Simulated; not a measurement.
# Redistribution: CH2BrF + C2H2ClF → CH2ClF + C2H2BrF

Gas-phase species: CH2BrF (bromofluoromethane) `FCBr`, singlet; C2H2ClF (fluorochloroethylene) `C=C(F)Cl`, singlet; CH2ClF (chlorofluoromethane) `FCCl`, singlet; C2H2BrF `C=C(F)Br`, singlet. The partners trade Br for Cl; both sit on C, so the bond types are kept.

Shapes, held fixed at every level: PBE0-D4/def2-TZVP. Programs: an electronic-structure code. Electronic energies: no zero-point or thermal term.

| level | kind | ΔE (kJ/mol) | less CCSD(T)/def2-TZVPP |
| --- | --- | --- | --- |
| HF/def2-TZVPP | Hartree–Fock | +2.8 | +1.3 |
| PBE-D4/def2-TZVPP | GGA | +3.6 | +2.1 |
| r2SCAN-D4/def2-TZVPP | meta-GGA | +3.9 | +2.4 |
| B2PLYP/def2-TZVPP | double hybrid | +2.5 | +1.0 |
| MP2/def2-TZVPP | perturbation theory | +0.9 | -0.6 |
| CCSD(T)/def2-SVP | coupled cluster or CI | +3.8 | +2.3 |
| CCSD/def2-TZVPP | coupled cluster or CI | +1.5 | 0.0 |
| CCSD(T)/def2-TZVPP | coupled cluster or CI | +1.5 | 0.0 |

The highest level, CCSD(T)/def2-TZVPP, gives ΔE = +1.5 kJ/mol; the levels span +0.9 to +3.9. That is about zero within the method's error. The column of differences is taken from that level and isn't an error. No measured value is set beside it here. Relativity is left out for Br. Outer-core shells of Br are correlated, in sets that cover them unevenly.

Run times: 23 timed runs behind this (inputs of 5 to 6 atoms) needed 0.35 to 73 s of wall time each (median 3.5 s), on 2 to 4 threads of Arm Neoverse V2 (where recorded), plus one NVIDIA H100 GPU for one of the runs. Some hosts and some GPUs were shared with other jobs. The program was a development build.
